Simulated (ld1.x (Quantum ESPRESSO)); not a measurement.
## Ra (Z = 88) RRKJ: all-electron and pseudo phase curves

ld1.x (Quantum ESPRESSO) 7.5 input, shortened:

```
&input
   title='Ra', zed=88., rel=2, dft='PBESOL', iswitch=3,
   config='[Rn] 6d0 7s2 7p0', rel_dist='average'
 /
 &inputp
   pseudotype=2, tm=.false., rho0=0.001, lloc=0,
   nlcc=.true., rcore=2.35
 /
3
6P  2  1   6.00   0.00  2.50  2.50  0.0
6D  3  2   0.00   0.00  4.20  4.20  0.0
6S  1  0   2.00   0.00  2.80  2.80  0.0
 &test
   configts(1)='6s2 6p6 6d0 7s2 7p0'
 /
```

Open shells are filled in proportion to 2j + 1 (rel_dist='average').

Occupied shells without a wave of their own: 7s. They enter only through the test configuration that unscreens the potential, and ld1.x also counts them in the model core charge.

The phase is arctan(r·u′/u) with u = r·R(r), unwrapped; energies in Ry, scanned from -5 to 5 Ry. A pole is an energy at which the radial function vanishes at the test radius. The pseudo phase is shifted by a multiple of π to meet the all-electron one at the reference energy, and phase errors are pseudo minus all-electron; the curves can meet again beyond the range given. Levels narrower than the energy grid can be missing from the lists of poles.

```json
{"channel": "s", "radius (bohr)": "4.56", "reference energy (Ry)": "-2.56", "poles, all-electron": "0.44, 3.54", "poles, pseudo": "-1.58, 0.68, 4.00", "unbroken range about the reference energy with phases within 0.05 rad": "not even at the reference energy", "phase error 1 Ry above the reference energy (rad)": "-2.959"}
{"channel": "p1/2", "radius (bohr)": "4.56", "reference energy (Ry)": "-1.53", "poles, all-electron": "-1.51, 0.97, 4.22", "poles, pseudo": "-3.23, -0.22, 2.55", "unbroken range about the reference energy with phases within 0.05 rad": "not even at the reference energy", "phase error 1 Ry above the reference energy (rad)": "-2.644"}
{"channel": "p3/2", "radius (bohr)": "4.56", "reference energy (Ry)": "-1.11", "poles, all-electron": "-1.08, 1.29, 4.72", "poles, pseudo": "-2.68, -0.26, 2.31", "unbroken range about the reference energy with phases within 0.05 rad": "not even at the reference energy", "phase error 1 Ry above the reference energy (rad)": "-2.610"}
{"channel": "d3/2", "radius (bohr)": "4.56", "reference energy (Ry)": "-0.11", "poles, all-electron": "0.18, 2.46", "poles, pseudo": "-1.20, 0.94, 3.86", "unbroken range about the reference energy with phases within 0.05 rad": "not even at the reference energy", "phase error 1 Ry above the reference energy (rad)": "+0.557"}
{"channel": "d5/2", "radius (bohr)": "4.56", "reference energy (Ry)": "-0.09", "poles, all-electron": "0.23, 2.55", "poles, pseudo": "-1.13, 0.97, 3.86", "unbroken range about the reference energy with phases within 0.05 rad": "not even at the reference energy", "phase error 1 Ry above the reference energy (rad)": "+0.472"}
```

A Bessel basis up to 400 Ry misses an occupied level by 1.95 Ry, so cutoffs and ghosts were not judged. The potential misses its own reference levels by up to 26.6 eV, so it is not fit for use. ld1.x takes every shell without a wave as core, so the model core holds the 7s electrons as well and exchange and correlation see them twice. This cancels in the reference configuration, but the file is broken for other ones, and its errors say nothing about a proper core correction.

Phases in the d5/2 channel:

```tsv
E (Ry)	all-electron	pseudo
-5.00	1.472	4.603
-4.74	1.469	4.599
-4.48	1.466	4.595
-4.22	1.462	4.590
-3.96	1.459	4.585
-3.70	1.455	4.579
-3.44	1.450	4.571
-3.18	1.445	4.563
-2.92	1.440	4.553
-2.66	1.433	4.540
-2.40	1.425	4.522
-2.14	1.416	4.498
-1.88	1.405	4.458
-1.62	1.391	4.367
-1.36	1.372	3.567
-1.10	1.345	1.531
-0.84	1.304	1.366
-0.58	1.223	1.221
-0.32	0.971	0.882
-0.06	-0.882	-0.429
0.20	-1.544	-1.220
0.46	-1.704	-1.422
0.72	-1.847	-1.514
0.98	-2.150	-1.573
1.24	-3.405	-1.624
1.50	-4.311	-1.681
1.76	-4.525	-1.767
2.02	-4.617	-1.979
2.28	-4.671	-3.222
2.54	-4.711	-4.344
2.80	-4.745	-4.537
3.06	-4.780	-4.613
3.32	-4.822	-4.656
3.58	-4.883	-4.686
3.84	-5.005	-4.711
4.10	-5.417	-4.733
4.36	-7.032	-4.755
4.62	-7.551	-4.780
4.88	-7.685	-4.811
```

Cost: the run behind this needed 4.3 s of wall time on one thread (processor not recorded).
